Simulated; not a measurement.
The gradient vanishes at this geometry of C5H7N, reached from a start meant as C5H7N (point group Cs).

```xyz
13

C     -1.6296     1.1732     0.3626
C      0.3699     0.0901    -0.0104
C     -0.4725    -0.9600    -0.1572
C     -1.8196    -0.3259     0.0748
N      1.8742    -0.0710    -0.1591
C     -0.2587     1.3509     0.2925
H      2.2249     0.5374    -0.9127
H      2.3501     0.2110     0.7098
H      2.1312    -1.0441    -0.3747
H     -0.2163    -1.9970    -0.3860
H     -2.3574    -0.7984     0.9167
H     -2.4898    -0.4532    -0.7946
H      0.2937     2.2868     0.4386
```
Charge 0, spin multiplicity 1.

### Question
Minimum or saddle, according to PBE-D3(BJ)/def2-TZVP, restricted?

### Answer
Minimum. Harmonic wavenumbers (cm⁻¹): 91, 193, 281, 282, 537, 549, 600, 683, 711, 790, 795, 838, 874, 914, 978, 1064, 1071, 1121, 1181, 1278, 1304, 1329, 1354, 1570, 1576, 1618, 2954, 2983, 3033, 3086, 3278, 3361, 3377. The finite-difference Hessian keeps the D3 coordination weights fixed. Another start of this set ends 96.5 kcal/mol lower at this level (the intended structure, SMILES CC1=CCN=C1; Cs).
